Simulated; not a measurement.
An input meant for the cluster Li5N2 (charge 0, doublet; atoms displaced at random, 0.08 Å in each coordinate).

```yaml
crystal:
  periodic: [false, false, false]
  atoms:
    - {symbol: Li, position_ang: [0.435236, 0.097316, 1.534968]}
    - {symbol: Li, position_ang: [2.320068, 0.333389, -0.561385]}
    - {symbol: Li, position_ang: [0.016845, -1.504064, -0.744210]}
    - {symbol: Li, position_ang: [-0.421531, 1.438318, -0.788766]}
    - {symbol: Li, position_ang: [-2.281887, -0.400967, 0.555004]}
    - {symbol: N, position_ang: [0.575776, 0.071422, -0.150959]}
    - {symbol: N, position_ang: [-0.754322, -0.161305, 0.060374]}
basis:
  gaussian: {orbitals: def2-SVP, final_grid: {core_spheres: 8, valence_spheres: 7, degree: 23}}
magnetization: {spin_polarized: true, initial_magnetization: 2}
hamiltonian: {xc: {name: revPBE}, dispersion: d4}
scf: {lower_state_search: full}
output: {forces: true}
```

```sh
$ dft run in.yaml --threads 4 --pin off --events-out ev --progress --plain --max-ram 3916MiB
```

**Question.** Predict how the program answers.

**Answer.** The input was rejected before any iteration. The number of unpaired electrons doesn't fit the electron count.
```
Error: a molecule whose nuclei and cores have a total charge of 29 cannot have a net charge of 0 together with 2 unpaired electrons
```

Timing: the run behind this (7 atoms in its input) lasted 0.05 s of wall time on 4 threads of Arm Neoverse V2. The host was shared, so the time is rough. The program was a development build.
